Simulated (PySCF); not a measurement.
## J couplings in `O=[N+]([O-])c1cccc(Br)c1`, C₆H₄BrNO₂

Geometry (Å), atoms numbered from 1 in this order:
```xyz
14

O     3.024    1.050    0.469
N     2.385    0.031    0.337
O     2.840   -1.089    0.349
C     0.931    0.169    0.145
C     0.372    1.441    0.134
C    -1.004    1.552   -0.045
C    -1.793    0.415   -0.209
C    -1.197   -0.848   -0.194
Br   -2.262   -2.384   -0.415
C     0.177   -0.988   -0.017
H     1.018    2.309    0.264
H    -1.472    2.538   -0.059
H    -2.872    0.503   -0.349
H     0.668   -1.960    0.001
```

Calculated values (PySCF integrals, density fitting): indirect couplings, PBE0/pcJ-1 (dyall-v2z on Br), gas phase, Gaussian nuclear model, structure from PBE0-D3(BJ)/def2-SVP.

Non-relativistic values:
```
    coupling      atoms  J (Hz)
1J(79Br,13C)   Br9 – C8  -169.3
2J(79Br,13C)   Br9 – C7     4.7
2J(79Br,13C)  Br9 – C10     6.8
3J(79Br,13C)   Br9 – C4    -0.4
 3J(79Br,1H)  Br9 – H13     3.1
 3J(79Br,1H)  Br9 – H14     3.2
4J(79Br,13C)   Br9 – C5     1.9
 4J(79Br,1H)  Br9 – H12     1.4
 5J(79Br,1H)  Br9 – H11     0.9
```

Task: What do two-component X2C with spin–orbit coupling give?

Result: 
```
    coupling      atoms  with spin–orbit (Hz)
1J(79Br,13C)   Br9 – C8                -182.1
2J(79Br,13C)   Br9 – C7                   3.1
2J(79Br,13C)  Br9 – C10                   5.4
3J(79Br,13C)   Br9 – C4                  -1.0
 3J(79Br,1H)  Br9 – H13                   3.2
 3J(79Br,1H)  Br9 – H14                   3.4
4J(79Br,13C)   Br9 – C5                   2.0
 4J(79Br,1H)  Br9 – H12                   1.4
 5J(79Br,1H)  Br9 – H11                   1.2
```

The largest listed coupling, 1J(79Br,13C), ends at 1.08 times its non-relativistic value. Couplings to strongly quadrupolar nuclei (79Br) are seldom resolved in solution.

Cost: of two timed runs behind this (inputs of 14 atoms), the shorter took 3.7 min of wall time and the longer 5.6 min, on one thread of Arm Neoverse V1 or Intel Xeon 6975P-C. The hosts were shared with other jobs, which can slow a run.
